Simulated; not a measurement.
Task: These are the eigenvalues of the occupied orbitals of an atom or ion with whole-number occupations (Ry). Calculated with a radial shooting solver on a logarithmic mesh with Libxc functionals: scalar-relativistic Kohn-Sham, PBEsol, spin-polarised, spherical densities, finite nucleus; Fermi nuclear charge, rms radius of each element as measured or else 0.836 A^(1/3) + 0.57 fm.

1s down: -9067.804
1s up: -9067.803
2s up: -1782.246
2s down: -1782.236
2p up: -1486.512
2p down: -1486.503
3s up: -517.9813
3s down: -517.7839
3p up: -436.1441
3p down: -435.9342
3d up: -367.5199
3d down: -367.3553
4s up: -194.4893
4s down: -194.2037
4p up: -167.0970
4p down: -166.8315
4d up: -140.6226
4d down: -140.3605
4f up: -113.5020
4f down: -113.2019

Which element is it, and in what charge state? The configuration may be excited. Open shells, if any, are filled with parallel spins first.

Result: Z = 94, plutonium, charge +36: Pu36+ in [Kr] 4d10 4f12. The list shows which subshells hold electrons but not how many an open one holds; the 1s level, -4533.9 hartree, gives Z - s = 95.2 by -(Z - s)^2/2, which with screening and relativity narrows Z to a few neighbours, and the depths of the outer levels then fix element, charge and occupations together.

The run behind this took 0.2 s of wall time on one thread (processor not recorded).
